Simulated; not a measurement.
Values are calculated unless marked as measured or tabulated.
The fermium ion Fm+, 99 electrons, occupied as [Xe] 4f14 5d10 5f12 6s1.5 6p6 7s1 6d0.5 (fractional occupations, a model configuration).

Level of theory: non-relativistic Kohn-Sham, r2SCAN, spin-unpolarised, spherical densities, point nucleus; meta-GGA in the generalised Kohn-Sham scheme; relativity is left out, which matters for an element this heavy (a radial shooting solver on a logarithmic mesh with Libxc functionals).

Energy parts (eV):
part                       energy
total                  -851368.98
kinetic                 851211.01
electron-nucleus      -2019868.03
Hartree                 330897.91
exchange-correlation    -13609.87

Orbitals (lengths in bohr, moments of r in powers of bohr; r(max) is where P^2 peaks; r(90%) holds 90 % of the orbital's charge):
\begin{tabular}{lrrrrr}
orbital & occ. & eigenvalue (eV) & r(90%) & r(max) & <r^2> \\ \hline
1s & 2 & -119567.2 & 0.0268 & 0.01004 & 0.0003051 \\
2s & 2 & -21127.85 & 0.0965 & 0.05417 & 0.004655 \\
2p & 6 & -20492.71 & 0.0856 & 0.04190 & 0.003411 \\
3s & 2 & -5483.007 & 0.227 & 0.1456 & 0.02767 \\
3p & 6 & -5167.254 & 0.219 & 0.1362 & 0.02515 \\
3d & 10 & -4577.934 & 0.196 & 0.1059 & 0.01889 \\
4s & 2 & -1450.874 & 0.465 & 0.3138 & 0.1203 \\
4p & 6 & -1299.945 & 0.467 & 0.3099 & 0.1198 \\
4d & 10 & -1017.851 & 0.468 & 0.2965 & 0.1166 \\
4f & 14 & -624.8029 & 0.459 & 0.2479 & 0.1045 \\
5s & 2 & -322.8657 & 0.932 & 0.6325 & 0.4904 \\
5p & 6 & -261.0595 & 0.972 & 0.6475 & 0.5277 \\
5d & 10 & -151.3111 & 1.08 & 0.6832 & 0.6347 \\
6s & 1.5 & -47.7997 & 2.16 & 1.367 & 2.573 \\
6p & 6 & -30.9592 & 2.47 & 1.497 & 3.284 \\
5f & 12 & -21.9866 & 1.60 & 0.7907 & 1.246 \\
6d & 0.5 & -8.1359 & 4.23 & 2.022 & 8.560 \\
7s & 1 & -8.0725 & 5.99 & 3.728 & 19.47 \\
\end{tabular}

The highest occupied level is 7s at -8.072 eV. Virial ratio -V/T = 2.00019.

The run behind this took 0.17 s (wall time) on one thread (processor not recorded).
